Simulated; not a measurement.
Program: an electronic-structure code. Geometries: PBE0-D4/def2-TZVP. ΔE: electronic, gas phase. CCSD(T)/CBS is the MP2 limit (def2-TZVPP, def2-QZVPP) plus CCSD(T) − MP2 in def2-TZVPP, frozen cores. This one scheme is used for every species. Functionals use def2-TZVPP. B3LYP here is the variant with VWN-RPA as its local correlation; programs differ in this. Each species was taken in one conformer, which may not be the lowest.

Consider the substitution at a C–O bond: `CN([SiH3])CO` + NH₃ → `CN([SiH3])CN` + H₂O.

```tsv
level	ΔE (kJ/mol)	difference from CCSD(T)/CBS
LDA (SPW92)	-2.1	2.1
PBE-D4	-1.0	3.2
BLYP-D4	0.9	5.1
B97M-V	3.0	7.2
B3LYP-D4	0.2	4.4
r2SCAN0-D4	-0.5	3.7
ωB97X-V	1.0	5.2
B2PLYP	1.1	5.3
revPBE	2.5	6.7
BLYP	5.4	9.6
r2SCAN	2.1	6.3
PBE0	-0.4	3.8
CCSD/def2-SVP	1.1	5.3
CCSD/def2-TZVPP	-1.3	2.9
SCS-MP2/def2-QZVPP	-3.4	0.8
CCSD/CBS(def2)	-3.8	0.4
CCSD(T)/CBS	-4.2	0
```

Largest T1 diagnostic among the species: 0.011.

Leaving LDA and LC-ωPBE aside and taking each functional with its dispersion term where it has one, the values, not all of them listed here, spread over 6.4 kJ/mol, from revPBE-D4 to B97M-V. LDA lies −3.3 kJ/mol from PBE without D4. The D4 term adds −3.4 kJ/mol with B3LYP and −1.9 kJ/mol with PBE0; it sums over pairs of atoms, weighted by their polarisabilities, and B3LYP, whose exchange is more repulsive, gets the larger term.

CCSD(T)/CBS has its own doubt, a few kJ/mol and more with outer-core shells, so smaller differences from it don't rank the levels.

Wall-clock times of runs on species here (3 to 15 atoms): BLYP-D4/def2-TZVPP single point (4 runs), 0.2 to 1.6 s each; r2SCAN0-D4/def2-TZVPP single point (4 runs), 0.4 to 3.1 s each; wB97X-V/def2-TZVPP single point (4 runs), 0.5 to 4.9 s each; CCSD(T)/def2-TZVPP single point (4 runs), 0.3 s to 3.3 min each. They ran on 2 to 4 threads of AMD EPYC 7R13 or Intel Xeon 6975P-C (where recorded). Some hosts were shared, and the program was a development build.
